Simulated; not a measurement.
Species: the mendelevium ion Md87+. Configuration: [Ne] 3s2 3p2 (the NIST ground configuration). Method: scalar-relativistic Kohn-Sham, PBE, spin-polarised, spherical densities, finite nucleus; open shells are filled with parallel spins first (spin-orbit coupling, left out, can overturn this in heavy ions); Fermi nuclear charge, rms radius 5.89 fm (estimated from 0.836 A^(1/3) + 0.57 fm); computed with a radial shooting solver on a logarithmic mesh with Libxc functionals.

Normalised radial functions P(r) = r R(r), r in bohr:

```
   r/bohr * 3s down, o 3p up (the largest magnitude, 3.29, reaches the edge; | marks zero, & curves that meet)
0.0006843                             o    *
0.0009424                             o     *
 0.001298                             o       *
 0.001787                             |o       *
 0.002461                             |o        *
 0.003389                             | o        *
 0.004668                             |  o       *
 0.006428                             |    o    *
 0.008852                             |      &
  0.01219                             |*        o
  0.01665                        *    |            o
  0.02293                *            |               o
  0.03158             *               |              o
  0.04349                 *           |        o
   0.0599                          o  | *
  0.08249           o                 |                  *
   0.1136   o                         |                          *
   0.1564        o                    |                   *
   0.2154                    o        |       *
   0.2967                           o |*
   0.4086                             &
```

3s down: eigenvalue -14815.3 eV, 2 radial nodes at r = 0.0131, 0.0578 bohr, <r> = 0.120 bohr, 90 % of the charge inside 0.176 bohr. 3p up: eigenvalue -13238.8 eV, 1 radial node at r = 0.0559 bohr, <r> = 0.124 bohr, 90 % of the charge inside 0.184 bohr.

The run behind this took 0.1 s of wall time on one thread (processor not recorded).
